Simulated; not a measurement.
The numbers below are computed, except where a source is named.
Species: No17+. Configuration: [Hg] 5f5.

Level of theory: non-relativistic Kohn-Sham, LB94 model potential, spin-polarised, spherical densities, point nucleus; open shells are filled with parallel spins first (spin-orbit coupling, left out, can overturn this in heavy ions); relativity is left out, which matters for an element this heavy (a radial shooting solver on a logarithmic mesh with Libxc functionals).

Energy parts (hartree):
| part | energy |
|---|---|
| kinetic | 32745.7377 |
| electron-nucleus | -76537.9826 |
| Hartree | 11592.1301 |
(The LB94 potential has no energy functional, so no total or exchange-correlation energy is given.)

Orbitals (lengths in bohr, moments of r in powers of bohr):
\begin{tabular}{lrrr}
orbital & occ. & eigenvalue (hartree) & <1/r> \\ \hline
1s up & 1 & -4597.098 & 101.5 \\
1s down & 1 & -4597.098 & 101.5 \\
2s up & 1 & -825.9442 & 24.17 \\
2s down & 1 & -825.9471 & 24.17 \\
2p up & 3 & -802.6460 & 24.24 \\
2p down & 3 & -802.6483 & 24.24 \\
3s up & 1 & -225.5682 & 9.612 \\
3s down & 1 & -225.5383 & 9.613 \\
3p up & 3 & -213.8218 & 9.589 \\
3p down & 3 & -213.7967 & 9.590 \\
3d up & 5 & -191.7794 & 9.554 \\
3d down & 5 & -191.7658 & 9.555 \\
4s up & 1 & -69.87645 & 4.443 \\
4s down & 1 & -69.86977 & 4.440 \\
4p up & 3 & -64.22579 & 4.377 \\
4p down & 3 & -64.21690 & 4.374 \\
4d up & 5 & -53.62178 & 4.249 \\
4d down & 5 & -53.60639 & 4.246 \\
4f up & 7 & -38.79787 & 4.057 \\
4f down & 7 & -38.76905 & 4.055 \\
5s up & 1 & -25.26699 & 2.174 \\
5s down & 1 & -25.19679 & 2.180 \\
5p up & 3 & -22.88915 & 2.097 \\
5p down & 3 & -22.81426 & 2.103 \\
5d up & 5 & -18.60199 & 1.935 \\
5d down & 5 & -18.51823 & 1.942 \\
5f up & 5 & -13.19986 & 1.653 \\
5f down & 0 & -13.10387 & 1.661 \\
6s up & 1 & -12.36316 & 1.157 \\
6s down & 1 & -12.25130 & 1.155 \\
6p up & 0 & -11.38625 & 1.108 \\
6p down & 0 & -11.27828 & 1.104 \\
7s up & 0 & -7.47434 & 0.7264 \\
7s down & 0 & -7.43104 & 0.7229 \\
\end{tabular}

The highest occupied level is 6s down at -333.37 eV. The configuration is held as typed, so some empty levels lie below it. Summed over all electrons, <r^2> = 19.08 bohr^2, which gives a Langevin (diamagnetic) susceptibility term of -15.1 x 10^-6 cm^3/mol.

Time and hardware: the run behind this took 0.28 s of wall time on one thread (processor not recorded).
